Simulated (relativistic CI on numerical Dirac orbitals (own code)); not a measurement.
Calculated at this level of theory: Dirac-Coulomb-Breit CI, separate exchange-only KLI orbitals for each configuration, model QED (radiative potential, 1s self-energy scaled to tabulated hydrogen-like ionisation energies), unscaled Slater integrals (own radial code, finite nucleus).

CI space (outside the closed core [Kr] 4d10): 4f¹⁴5s², 4f¹⁴5s5p, 4f¹⁴5s5d, 4f¹³5s²5p, 4f¹⁴5s5f, 4f¹⁴5p5d, 4f¹⁴5s5g, 4f¹³5s²5d, 4f¹⁴5s6s, 4f¹⁴5s6p, 4f¹⁴5p5g, 4f¹⁴5d5f, 4f¹³5s²5f, 4f¹³5s²6s, 4f¹⁴5s6d, 4f¹³5s²6p, 4f¹⁴5p², 4f¹³5p³, 4f¹³5p²5d, 4f¹⁴5d², 4f¹³5p5d², 4f¹³5d³, 4f¹⁴5f², 4f¹³5p5f², 4f¹³5d5f², 4f¹⁴5p5f, 4f¹³5p²5f, 4f¹³5p5d5f, 4f¹⁴5g², 4f¹³5p5g², 4f¹³5d5g², 4f¹⁴5d5g, 4f¹³5p5d5g, 4f¹³5d²5g. Double excitations out of closed p, d and f shells are left out; levels of such configurations are missing from the list, as are those of other unlisted configurations, and high levels can miss mixing partners. These lack a partner that the ground configuration has and come out too high: 4f¹³5s²6s, 4f¹³5s²6p, 4f¹³5s²5f.

At this charge energies of transitions that change n are usually good to better than 1 %, and those within a shell (Δn = 0) to a few per cent.

Outline of the computed level scheme of Ac XXVIII. Lowest level of each configuration: 4f¹⁴5s² ¹S0 at 0.000 eV; 4f¹⁴5s5p ³P°0 at 54.200 eV; 4f¹⁴5p² ³P0 at 123.741 eV; 4f¹³5s²5p ³D3 at 163.296 eV; 4f¹⁴5s5d ³D1 at 211.607 eV; 4f¹⁴5p5d ³F°2 at 269.717 eV; 4f¹³5s²5d ³P°2 at 320.035 eV.

Some strong electric-dipole decays among the lowest 45 levels: 4f¹⁴5p5d ³D°1 → 4f¹⁴5p² ³P0 (8.0e+11 s⁻¹); 4f¹⁴5s5d ³D2 → 4f¹⁴5s5p ³P°1 (6.8e+11 s⁻¹); 4f¹³5s²5d ³H°5 → 4f¹³5s²5p ³G4 (6.6e+11 s⁻¹); 4f¹³5s²5d ³P°2 → 4f¹³5s²5p ³D3 (6.5e+11 s⁻¹); 4f¹³5s²5d ³H°4 → 4f¹³5s²5p ³G3 (6.5e+11 s⁻¹); 4f¹⁴5p² ³P2 → 4f¹⁴5s5p ¹P°1 (5.3e+11 s⁻¹); 4f¹⁴5p² ¹S0 → 4f¹⁴5s5p ¹P°1 (5.1e+11 s⁻¹); 4f¹⁴5p5d ³F°3 → 4f¹⁴5p² ¹D2 (5.0e+11 s⁻¹).

LS names give the leading component of a level, which can be under half, so a name can repeat, a term be missing and a line seem to break the LS rules.

Time and hardware: the run behind this needed 15 s of wall time on one thread of Intel Xeon Platinum 8375C (Ice Lake). The host was shared, so the time is rough.
